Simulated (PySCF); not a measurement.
## Bonding in `C[CH+]/C=C\C(F)(F)C(F)(F)F`

C6H6F5 (charge +1).
Atom-mapped SMILES: `[CH3:1][CH+:2]/[CH:3]=[CH:4]\[C:5]([F:6])([F:7])[C:8]([F:9])([F:10])[F:11]` (hydrogens: H12, H13, H14 on C1; H15 on C2; H16 on C3; H17 on C4)

Geometry (PBE0-D3(BJ)/def2-SVP, Å), atoms numbered from 1 in this order:
```xyz
17
C6H6F5 angstrom
C      2.7279    0.4960   -0.1446
C      1.3379    0.1168   -0.0835
C      0.7881   -0.7146    0.9117
C     -0.5389   -1.0402    0.9725
C     -1.6360   -0.6279    0.0197
F     -2.5939   -1.5482    0.0487
F     -1.1843   -0.5031   -1.2390
C     -2.2407    0.7441    0.4513
F     -2.5536    0.6908    1.7353
F     -3.2970    1.0131   -0.2662
F     -1.3140    1.6838    0.2698
H      3.3678    0.0701    0.6365
H      3.1122    0.2556   -1.1590
H      2.7839    1.6066   -0.1460
H      0.6712    0.5167   -0.8563
H      1.4494   -1.1021    1.6932
H     -0.8988   -1.6431    1.8155
```

Bond orders from the PBE0/pcSseg-1 density (PySCF). Geometry: PBE0-D3(BJ)/def2-SVP, one conformer, isolated ion.

Task: How far do the computed orders between heavy atoms stray from the drawn ones?

Result: The largest departure is 0.390, at C3–C4 (drawn double, 1.610). Drawn single, order above 1.12: C1–C2 (1.183) and C2–C3 (1.280). Drawn double or triple, more than 0.30 short of the drawn order: C3–C4 (1.610). The SMILES, with its formal charges, is one Lewis structure only.

Task: Give the Mayer order of every bond between heavy atoms, beside its length.

Result: 
```
  bond  drawn as  length (Å)  Mayer order
 C1–C2    single       1.442        1.183
 C2–C3    single       1.409        1.280
 C3–C4    double       1.368        1.610
 C4–C5    single       1.510        0.955
 C5–F6    single       1.329        0.982
 C5–F7    single       1.343        0.948
 C5–C8    single       1.560        0.884
 C8–F9    single       1.323        1.030
C8–F10    single       1.305        1.072
C8–F11    single       1.332        0.995
```

Bonds between the same two heavy elements. C–C: lowest C5–C8 (0.884, 1.560 Å), highest C3–C4 (1.610, 1.368 Å). C–F: lowest C5–F7 (0.948, 1.343 Å), highest C8–F10 (1.072, 1.305 Å).

Task: And the bonds to hydrogen?

Result: C–H: 0.86 to 0.95 (6 bonds).

Task: Sum the orders of all bonds at each heavy atom with more than one neighbour and set the sums beside the valence in the SMILES.

Result: C1 3.861 (drawn 4), C2 3.372 (drawn 3), C3 3.827 (drawn 4), C4 3.489 (drawn 4), C5 3.769 (drawn 4), C8 3.981 (drawn 4). Orders between atoms that aren't bonded are not in these sums.

For a closed shell the Mayer order of atoms A and B is Σ (PS)μν (PS)νμ over the basis functions μ on A and ν on B, with P the density and S the overlap matrix.

The run behind these numbers computed NMR shieldings as well. The run took 33 s wall, 80 s CPU (grids of density and orbitals included) on Intel Xeon Platinum 8488C, 2 threads, shared host with 96 logical CPUs at a one-minute load of 13, and the process peaked at 1.7 GiB of memory.
